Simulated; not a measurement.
One elementary step

Start structure (SiH₆O₄, singlet), relaxed at PBE0-D4/def2-TZVP:

Si1  (0.742, -0.401, 0.677)
H2  (1.886, -0.086, 1.556)
O3  (0.239, -1.937, 0.949)
O4  (-0.590, 0.518, 1.025)
O5  (1.190, -0.061, -0.839)
H6  (-1.165, 2.008, -1.997)
O7  (-1.175, 1.092, -1.711)
H8  (0.868, -2.650, 0.832)
H9  (-1.183, 0.149, 1.683)
H10  (0.479, 0.254, -1.426)
H11  (-1.291, 1.113, -0.749)
(Å)

The step: SiH₄O₃ ([OH][SiH]([OH])[OH]) + H₂O → SiH₄O₄ ([OH][Si]([OH])([OH])[OH]) + H₂; bonds formed: Si1–O7, H2–H6; bonds broken: Si1–H2, H6–O7. Computed with an electronic-structure code (basis: def2-TZVPP and def2-QZVPP); correlated methods freeze the cores. Extrapolation: Hartree–Fock as exp(−7.88 √X), correlation as X^−2.97. Energies below are by CCSD(T) at an estimated basis limit (MP2 extrapolated from triple and quadruple zeta, plus CCSD(T) − MP2 in triple zeta).

**Question.** What are the electronic barrier and the energy of the step, from the start structure to the end structure? (An estimate is asked for; the value comes from the calculation.)

**Answer.** By the calculation: Barrier 171.0 kJ/mol; step energy -68.1 kJ/mol (downhill); reverse barrier, their difference, 239.1 kJ/mol. Barrier and step energy count from the start structure, the reverse barrier from the end structure.

The saddle point: One imaginary mode of 1136i cm⁻¹.
| pair | start (Å) | saddle (Å) | end (Å) |
| --- | --- | --- | --- |
| Si1–O7 | 3.41 | 1.84 | 1.63 |
| H2–H6 | 5.13 | 1.15 | 0.75 |
| Si1–H2 | 1.48 | 1.73 | 3.97 |
| H6–O7 | 0.96 | 1.12 | 2.69 |

Zero-point energy (harmonic, PBE0-D4): ZPE is 203.1 kJ/mol at the start and 194.9 kJ/mol at the saddle, so the barrier goes from 171.0 to 162.8 kJ/mol.

The T1 diagnostic stays at or below 0.012.

Labels in which every atom is bracketed show which atoms are joined, not bond orders.

For scale, one of the runs: CCSD(T)/def2-TZVPP, 250 basis functions, launched by `dft run in.yaml --threads 8 --pin off --events-out ev --progress --plain --max-ram 19148MiB`. Hardware: 8 CPU threads of an Intel Xeon Platinum 8488C, shared host. Wall time 68 s; peak host memory 5.7 GiB.
